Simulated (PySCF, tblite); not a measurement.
Isomers of C5H12F3NSi, one GFN2-xTB conformer each. Single-point energies are computed at PBE0/pcSseg-1 (PySCF, gas phase, no added dispersion term), electronic only.

Question: Rank them by PBE0/pcSseg-1 energy, lowest first (kJ/mol).
A. `[CH3:1][CH2:2][NH:3][SiH2:4][C@@H:5]([CH3:6])[C:7]([F:8])([F:9])[F:10]` with C1–C2–N3–Si4 -143°, C2–N3–Si4–C5 171°, N3–Si4–C5–C6 -56°
B. `[CH3:1][NH:2][C@@:3]([CH3:4])([SiH2:5][CH3:6])[C:7]([F:8])([F:9])[F:10]` with C1–N2–C3–C4 68°, N2–C3–Si5–C6 56°

Answer: A (0.0), B (85.1).

GFN2-xTB itself gives, in the same order: 0.0, 111.5. Both levels put the same isomer lowest.

Which frontier levels, dipoles and rotational constants go with these structures?

| SMILES | HOMO (eV, PBE0/pcSseg-1) | LUMO (eV) | dipole (D) | A, B, C (MHz) |
| --- | --- | --- | --- | --- |
| CCN[SiH2][C@@H](C)C(F)(F)F | -6.89 | 0.76 | 2.19 | 1924, 582.2, 580.1 |
| CN[C@@](C)([SiH2]C)C(F)(F)F | -6.69 | 0.85 | 2.44 | 1342, 1008, 895.8 |

What happens when harmonic zero-point energies from GFN2-xTB frequencies are added?

| SMILES | ZPE (kJ/mol) | electronic (kJ/mol) | with ZPE (kJ/mol) |
| --- | --- | --- | --- |
| CCN[SiH2][C@@H](C)C(F)(F)F | 438.4 | 0.0 | 0.0 |
| CN[C@@](C)([SiH2]C)C(F)(F)F | 433.9 | 85.1 | 80.6 |

The zero-point energies span 4.5 kJ/mol. The order is unchanged.

Wall time of the runs with 22 atoms in the input: PBE0/pcSseg-1 NMR shielding in PySCF (2 runs), 63 to 94 s each. They ran on one thread of Arm Neoverse N1 or Arm Neoverse V1. Each time covers all that its run computed. The hosts were shared with other jobs, which can slow a run.
